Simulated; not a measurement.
`[F][In]([F])[SeH]` + `N=C=O` → `O=C=[N][In]([F])[F]` + H₂Se  (ligand exchange at the In–Se bond)

Gas-phase electronic energies from the program, PBE0-D4/def2-TZVP geometries. CCSD(T)/CBS is the MP2 limit (def2-TZVPP, def2-QZVPP) plus CCSD(T) − MP2 in def2-TZVPP, frozen cores. This one scheme is used for every species. DFT in def2-TZVPP. Elements past krypton have def2 core potentials. For In, Se outer-core shells are correlated without core-valence functions, which leaves a few kJ/mol of doubt a bond. Scalar relativity is left out up to krypton. Each species was taken in one conformer, which may not be the lowest.

`[F][In]([F])[SeH]`:

```xyz
5

F     0.704   -1.845    0.680
In   -0.185   -0.129    0.581
F    -1.126    0.276    2.219
Se   -0.117    1.340   -1.390
H     0.725    0.358   -2.090
```

`N=C=O`:

```xyz
4

N     0.194   -0.130    0.729
C     0.055    0.285   -0.397
O     0.011    0.784   -1.444
H    -0.260   -0.939    1.112
```

`O=C=[N][In]([F])[F]`:

Cartesian coordinates in Å:
```
O 1.299 -2.475 -0.752
C 0.777 -1.437 -0.778
N 0.242 -0.360 -0.899
In -0.513 0.965 0.381
F -1.290 2.606 -0.239
F -0.517 0.699 2.287
```

H₂Se:

Cartesian coordinates in Å:
```
Se 0.680 -0.021 0.077
H -0.246 0.865 -0.638
H -0.434 -0.844 0.561
```

(1) Is it downhill or uphill in electronic energy at CCSD(T)/CBS, and by how much? (Best estimate.)

(2) What do these levels give: PBE-D4, PBE0-D4, ωB97X-V, PBE0, CAM-B3LYP, MP2/def2-QZVPP? (Estimate.)

Largest T1 diagnostic among the species: 0.018.

Results:

(1) The calculation gave: Uphill: ΔE = +66.4 kJ/mol.

(2) The program gave: PBE-D4 80.3, PBE0-D4 76.5, ωB97X-V 64.9, PBE0 76.8, CAM-B3LYP 68.3, MP2/def2-QZVPP 66.6 kJ/mol.

Leaving LDA and LC-ωPBE aside and taking each functional with its dispersion term where it has one, the values spread over 15.4 kJ/mol, from ωB97X-V to PBE-D4. LDA lies +4.2 kJ/mol from PBE without D4. At CCSD(T), def2-SVP lies −9.1 kJ/mol from the extrapolated value and def2-TZVPP −5.3 kJ/mol.

Wall times of runs on species here (3 to 6 atoms): PBE-D4/def2-TZVPP single point (4 runs), 0.8 to 2.1 s each on 2 to 4 threads; CCSD(T)/def2-SVP single point (4 runs), 0.51 to 6.5 s each on 2 to 4 threads; MP2/def2-QZVPP single point, 11 s on 4 threads; PBE0-D4/def2-TZVP vibrational analysis (4 runs), 4.5 to 89 s each on 2 to 4 threads. They ran on AMD EPYC 7R13 or Arm Neoverse V1 (where recorded). Some hosts were shared, and the program was a development build.
